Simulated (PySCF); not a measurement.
Compound: C4H5F3.
SMILES: `C=CCC(F)(F)F`

A linear-response calculation (PySCF, def2-SVPD basis, gas phase, vertical, core orbitals frozen in the response) gave these numbers; the functional is withheld.

Orbital energies (eV): HOMO-3 -13.14, HOMO-2 -12.44, HOMO-1 -11.82, HOMO -9.43, LUMO 0.84, LUMO+1 1.39, LUMO+2 1.94.

```tsv
state	E (eV)	f	main configurations (H = HOMO, L = LUMO)
S1	7.54	0.432	H→L (96%)
S2	7.70	0.041	H→L+1 (82%), H→L+2 (10%)
S3	8.21	0.0016	H→L+3 (46%), H-1→L (40%)
S4	8.29	0.0006	H-1→L (54%), H→L+3 (37%)
S5	8.58	0.014	H→L+2 (70%), H→L+4 (12%)
S6	9.25	0.0012	H-2→L (67%), H-3→L (10%)
```

Triplets, Tamm–Dancoff:

```tsv
state	E (eV)	λ (nm)	main configurations (H = HOMO, L = LUMO)
T1	4.36	284.6	H→L (92%)
T2	7.55	164.2	H→L+1 (77%), H→L+2 (11%)
T3	7.74	160.3	H-1→L (90%)
T4	8.14	152.3	H→L+3 (76%), H→L+2 (9%)
```

Vertical ionisation energy by ΔSCF with the same functional: 10.45 eV. Mean static polarisability: 52.3 au.

**Question.** Name the functional.
A. CAM-B3LYP
B. PBE
C. B3LYP
D. HF

**Answer.** A. CAM-B3LYP is range-separated, 19% exact exchange at short range and 65% at long range (ω = 0.33 bohr⁻¹). In this run −ε(HOMO) = 9.43 eV differs from the ΔSCF value by -1.02 eV, and S1 differs from the orbital gap of 10.27 eV by -2.73 eV. The ratio −ε(HOMO)/IP is 0.90. Small neutral molecules mostly give 0.85 to 0.93 with CAM-B3LYP, 0.5 to 0.7 with PBE, 0.67 to 0.83 with B3LYP; Hartree–Fock can't fall below 1, since the ion's relaxation only lowers the ΔSCF value. The other options: PBE, a GGA without exact exchange; HF, time-dependent Hartree–Fock, 100% exact exchange; B3LYP, a global hybrid with 20% exact exchange.

Computed with TDDFT CAM-B3LYP/def2-SVPD, vertical, gas phase, core orbitals frozen in the response (PySCF). One conformer (not necessarily the lowest) at the PBE0-D3(BJ)/def2-SVP geometry, without solvent, vibrations or thermal averaging.

The values belong to the conformer `[CH2:1]=[CH:2][CH2:3][C:4]([F:5])([F:6])[F:7]`: C1–C2–C3–C4 128°, C2–C3–C4–F5 179°.

The TDDFT CAM-B3LYP/def2-SVPD run behind this (12 atoms in its input) took 50 s of wall time on one thread (processor not recorded).
